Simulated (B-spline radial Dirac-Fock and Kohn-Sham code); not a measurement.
Elastic scattering of 43.5 keV electrons by the free tennessine atom

Method: relativistic (Dirac) partial waves in the static field of the Dirac-Fock atom with Furness-McCarthy exchange, without polarisation or absorption potentials. Computed with an atomic code on a B-spline grid.

Input file task.json (cfg lists n, l and occupation; rrms is the nuclear radius in fm):

```json
{"items": [{
  "Z": 117,
  "q": 0,
  "cfg": [[1, 0, 2], [2, 0, 2], [2, 1, 6], [3, 0, 2], [3, 1, 6], [3, 2, 10], [4, 0, 2], [4, 1, 6], [4, 2, 10], [4, 3, 14], [5, 0, 2], [5, 1, 6], [5, 2, 10], [5, 3, 14], [6, 0, 2], [6, 1, 6], [6, 2, 10], [7, 0, 2], [7, 1, 5]],
  "A": 294,
  "rrms": 6.1289,
  "do": "elastic",
  "energies": [[43500.0, 0]],
  "theta": [0, 0.5, 1, 2, 4, 8, 12, 16, 24, 32, 45, 60, 75, 90, 105, 120, 135, 150, 165, 180]
}]}
```

Launch: `python xray2_run.py task.json out`

```tsv
θ (°)	dσ/dΩ (Å²/sr)	Sherman function
0	239	0.000
0.5	185	0.000
1	103	0.000
2	30.2	0.000
4	4.93	0.000
8	0.603	0.001
12	0.176	0.005
16	0.0711	0.008
24	0.0207	-0.008
32	0.00886	-0.045
45	0.00302	-0.045
60	0.00110	0.180
75	0.000504	0.446
90	0.000309	0.210
105	0.000276	-0.423
120	0.000321	-0.725
135	0.000397	-0.659
150	0.000473	-0.456
165	0.000528	-0.228
180	0.000547	0.000
```

The total elastic cross section is 0.581 Å², the first transport cross section 0.00915 Å² and the second, weighted with (3/2) sin²θ, 0.0166 Å². The mean deflection is ⟨1 − cos θ⟩ = 0.0158, and 0.38 % of the collisions scatter beyond 90°.

On this grid of angles the cross section has a minimum near 105°.

Phase shifts modulo π (rad) for κ = −1 to −5: 0.980, -1.083, 0.986, 0.267, -0.250.
